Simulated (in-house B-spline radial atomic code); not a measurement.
Whole-atom quantities along the 34-electron series, configuration [Ar] 3d10 4s2 4p4. Computed with an all-electron radial atomic-structure program (B-spline basis): non-relativistic Hartree-Fock, average of the configuration, point nuclei.

For ions that NIST doesn't list, the configuration is carried over from the isoelectronic series.

This level leaves out relativity, spin-orbit splitting included, which matters for heavy ions.

```tsv
ion	Z	E/Z² (Eh)	Σ<r²> (bohr²)	n(0)/Z³ (bohr⁻³)	Lamb diamagnetic shielding (ppm)	repulsion over attraction
Pu60+	94	-2.7225	1.1196	0.72361	9804.49	0.073349
Am61+	95	-2.7271	1.091	0.72386	9917.67	0.072634
Cm62+	96	-2.7315	1.0634	0.72411	10030.8	0.071933
Bk63+	97	-2.7359	1.0369	0.72435	10144	0.071245
Cf64+	98	-2.7402	1.0114	0.72458	10257.2	0.07057
Es65+	99	-2.7444	0.98685	0.72482	10370.4	0.069907
Fm66+	100	-2.7485	0.96316	0.72505	10483.6	0.069257
Md67+	101	-2.7526	0.94032	0.72527	10596.7	0.068618
No68+	102	-2.7566	0.91829	0.72549	10709.9	0.067991
Lr69+	103	-2.7605	0.89703	0.72571	10823.1	0.067375
Rf70+	104	-2.7643	0.8765	0.72592	10936.3	0.06677
Db71+	105	-2.7681	0.85668	0.72613	11049.4	0.066175
Sg72+	106	?	?	?	?	?
Bh73+	107	-2.7754	0.819	0.72654	11275.8	0.065017
Hs74+	108	-2.779	0.80109	0.72673	11389	0.064452
Mt75+	109	-2.7825	0.78376	0.72693	11502.1	0.063898
Ds76+	110	-2.786	0.76699	0.72712	11615.3	0.063352
Rg77+	111	-2.7894	0.75076	0.72731	11728.5	0.062816
Cn78+	112	?	?	?	?	?
Fl80+	114	-2.7992	0.70505	0.72786	12068	0.06126
Mc81+	115	-2.8024	0.69074	0.72803	12181.2	0.060758
Lv82+	116	?	?	?	?	?
Ts83+	117	-2.8086	0.66341	0.72838	12407.5	0.059778
Og84+	118	-2.8116	0.65035	0.72855	12520.7	0.0593
```

Fill in the row of Sg72+.

E/Z² (Eh): -2.7718; Σ<r²> (bohr²): 0.83752; n(0)/Z³ (bohr⁻³): 0.72633; Lamb diamagnetic shielding (ppm): 11162.6; repulsion over attraction: 0.065591.

Fill in the row of Cn78+.

E/Z² (Eh): -2.7927; Σ<r²> (bohr²): 0.73504; n(0)/Z³ (bohr⁻³): 0.7275; Lamb diamagnetic shielding (ppm): 11841.6; repulsion over attraction: 0.062289.

Fill in the row of Lv82+.

E/Z² (Eh): -2.8055; Σ<r²> (bohr²): 0.67687; n(0)/Z³ (bohr⁻³): 0.72821; Lamb diamagnetic shielding (ppm): 12294.3; repulsion over attraction: 0.060264.

With what power of Z does the column «Σ<r²> (bohr²)» change over this range?

A fit of the logarithm of its size against log Z from Z = 94 to 118 has slope -2.39. Unscreened non-relativistic hydrogenic orbitals would give -2.

Timing: 24 timed runs behind this took 0.04 to 0.13 s of wall time each (median 0.07 s), on one thread (processor not recorded).
